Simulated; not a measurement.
Results at the PBE0-D4/def2-TZVP geometry: HOMO energy (PBE0/def2-TZVPP) -9.12 eV; HOMO energy (PBE/def2-TZVPP) -7.79 eV; LUMO energy (PBE/def2-TZVPP) -4.21 eV.

Q: Which molecule gave them?
A. `[OH][SnH]([OH])[Cl]`
B. `C[O][Sn]([NH2])([F])[F]`
C. `[F][Sn]([Br])([Br])[Br]`
D. `C[CH2][Sn]([CH2]C)([CH2]C)[O]C`

A: C. The others give `C[O][Sn]([NH2])([F])[F]`: -8.48, -6.86, -2.85; `C[CH2][Sn]([CH2]C)([CH2]C)[O]C`: -6.78, -5.35, -0.46; `[OH][SnH]([OH])[Cl]`: -9.05, -7.36, -2.31.

Wall times of runs on species here: PBE0-D4/def2-TZVP vibrational analysis (3 runs), 98 s to 3.4 min each. They ran on 2 to 4 threads of Arm Neoverse V1 (where recorded), plus one NVIDIA H100 GPU for one of the runs. Some shared hosts and GPUs; development build.
